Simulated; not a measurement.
The structure below was handed to an optimiser as a first guess. [GaH2]+, start shape: bent 150.

```xyz
3

Ga     0.0000     0.0000    -0.2740
H      1.5338     0.0000     0.1370
H     -1.5338     0.0000     0.1370
```
Charge +1, spin multiplicity 1.

Level of theory: PBE0-D3(BJ)/def2-TZVP, restricted.

After 4 energy evaluations the energy has fallen by 28.76 kJ/mol and the intended bonds are there, in a shape that is linear. The end point (D∞h): minimum.

Final distances Ga1–H2 1.528 Å, Ga1–H3 1.528 Å; angles at Ga1 180°.

Bonds are judged by distance (1.2 times the sum of covalent radii, 1.32 for bridging hydrogen, 1.5 where pieces are held stiffly; atoms across a flat four-ring of two O, N, S or halogen bridges, and doubly bridged s-block atoms, are not joined).
